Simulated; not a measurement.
Ionisation ladder of potassium, from K I to K XIX. Each ion is in the ground configuration listed by NIST, and IE = E(next ion) - E(this ion), with E = 0 for the bare nucleus. Calculated with a radial shooting solver on a logarithmic mesh with Libxc functionals: scalar-relativistic Kohn-Sham, BLYP, spin-polarised, spherical densities, finite nucleus; open shells are filled with parallel spins first; Fermi nuclear charge, rms radius 3.4349 fm.

K I: configuration [Ar] 4s1; E (hartree) -602.31294; IE, Delta-SCF (eV) 4.457; -e(HOMO) (eV) 2.414; HOMO 4s up; <r> HOMO (bohr) 4.86; IE, NIST (eV) 4.341; kind exp.; error (eV) +0.116
K II: configuration [Ar]; E (hartree) -602.14916; IE, Delta-SCF (eV) 31.482; -e(HOMO) (eV) 24.741; HOMO 3p; <r> HOMO (bohr) 1.43; IE, NIST (eV) 31.625; kind exp.; error (eV) -0.143
K III: configuration [Ne] 3s2 3p5; E (hartree) -600.99220; IE, Delta-SCF (eV) 45.662; -e(HOMO) (eV) 38.414; HOMO 3p down; <r> HOMO (bohr) 1.36; IE, NIST (eV) 45.803; kind semi-emp.; error (eV) -0.141
K IV: configuration [Ne] 3s2 3p4; E (hartree) -599.31414; IE, Delta-SCF (eV) 60.708; -e(HOMO) (eV) 53.062; HOMO 3p down; <r> HOMO (bohr) 1.30; IE, NIST (eV) 60.92; kind semi-emp.; error (eV) -0.209
K V: configuration [Ne] 3s2 3p3; E (hartree) -597.08314; IE, Delta-SCF (eV) 81.725; -e(HOMO) (eV) 73.077; HOMO 3p up; <r> HOMO (bohr) 1.23; IE, NIST (eV) 82.7; kind semi-emp.; error (eV) -0.935
K VI: configuration [Ne] 3s2 3p2; E (hartree) -594.07980; IE, Delta-SCF (eV) 99.499; -e(HOMO) (eV) 90.513; HOMO 3p up; <r> HOMO (bohr) 1.19; IE, NIST (eV) 99.4; kind semi-emp.; error (eV) +0.059
K VII: configuration [Ne] 3s2 3p1; E (hartree) -590.42327; IE, Delta-SCF (eV) 117.72; -e(HOMO) (eV) 108.58; HOMO 3p up; <r> HOMO (bohr) 1.15; IE, NIST (eV) 117.6; kind exp.; error (eV) +0.2
K VIII: configuration [Ne] 3s2; E (hartree) -586.09726; IE, Delta-SCF (eV) 154.96; -e(HOMO) (eV) 145.88; HOMO 3s; <r> HOMO (bohr) 1.08; IE, NIST (eV) 154.87; kind semi-emp.; error (eV) +0.1
K IX: configuration [Ne] 3s1; E (hartree) -580.40241; IE, Delta-SCF (eV) 177.38; -e(HOMO) (eV) 167.77; HOMO 3s up; <r> HOMO (bohr) 1.05; IE, NIST (eV) 175.82; kind semi-emp.; error (eV) +1.6
K X: configuration [Ne]; E (hartree) -573.88391; IE, Delta-SCF (eV) 504.71; -e(HOMO) (eV) 474.42; HOMO 2p; <r> HOMO (bohr) 0.344; IE, NIST (eV) 503.7; kind semi-emp.; error (eV) +1.0
K XI: configuration [He] 2s2 2p5; E (hartree) -555.33627; IE, Delta-SCF (eV) 566.48; -e(HOMO) (eV) 535.40; HOMO 2p down; <r> HOMO (bohr) 0.334; IE, NIST (eV) 566; kind semi-emp.; error (eV) +0.9
K XII: configuration [He] 2s2 2p4; E (hartree) -534.51867; IE, Delta-SCF (eV) 629.28; -e(HOMO) (eV) 597.85; HOMO 2p down; <r> HOMO (bohr) 0.326; IE, NIST (eV) 631; kind semi-emp.; error (eV) -1.8
K XIII: configuration [He] 2s2 2p3; E (hartree) -511.39320; IE, Delta-SCF (eV) 717.85; -e(HOMO) (eV) 682.94; HOMO 2p up; <r> HOMO (bohr) 0.314; IE, NIST (eV) 714.7; kind semi-emp.; error (eV) +3.2
K XIV: configuration [He] 2s2 2p2; E (hartree) -485.01258; IE, Delta-SCF (eV) 788.73; -e(HOMO) (eV) 753.15; HOMO 2p up; <r> HOMO (bohr) 0.307; IE, NIST (eV) 786.3; kind semi-emp.; error (eV) +2.4
K XV: configuration [He] 2s2 2p1; E (hartree) -456.02734; IE, Delta-SCF (eV) 860.02; -e(HOMO) (eV) 824.51; HOMO 2p up; <r> HOMO (bohr) 0.300; IE, NIST (eV) 860.9; kind semi-emp.; error (eV) -0.9
K XVI: configuration [He] 2s2; E (hartree) -424.42222; IE, Delta-SCF (eV) 964.61; -e(HOMO) (eV) 937.52; HOMO 2s; <r> HOMO (bohr) 0.341; IE, NIST (eV) 967.7; kind semi-emp.; error (eV) -3.1
K XVII: configuration [He] 2s1; E (hartree) -388.97349; IE, Delta-SCF (eV) 1036.9; -e(HOMO) (eV) 1008.6; HOMO 2s up; <r> HOMO (bohr) 0.336; IE, NIST (eV) 1034.5; kind theory; error (eV) +2.4
K XVIII: configuration [He]; E (hartree) -350.86713; IE, Delta-SCF (eV) 4613.4; -e(HOMO) (eV) 4497.8; HOMO 1s; <r> HOMO (bohr) 0.0801; IE, NIST (eV) 4610.8; kind theory; error (eV) +2.6
K XIX: configuration 1s1; E (hartree) -181.32732; IE, Delta-SCF (eV) 4934.2; -e(HOMO) (eV) 4814.7; HOMO 1s up; <r> HOMO (bohr) 0.0785; IE, NIST (eV) 4934.0; kind theory; error (eV) +0.1

Reference values: NIST Atomic Spectra Database (exp. = measured, semi-emp. = semi-empirical, theory = theoretical value adopted there). Errors are taken from the NIST values before rounding. The ionisation energy per charge of the ion left behind rises most, in proportion, at K XVIII ([He]), from 60.996 to 256.30 eV. Against the entries that are not theoretical the mean signed error is +0.1 % and the largest +2.7 %. Open shells are spherical and high-spin; term and fine-structure splittings are not resolved.

Cost: 19 timed runs behind this took 0.03 to 0.18 s of wall time each (median 0.1 s), on one thread (processor not recorded).
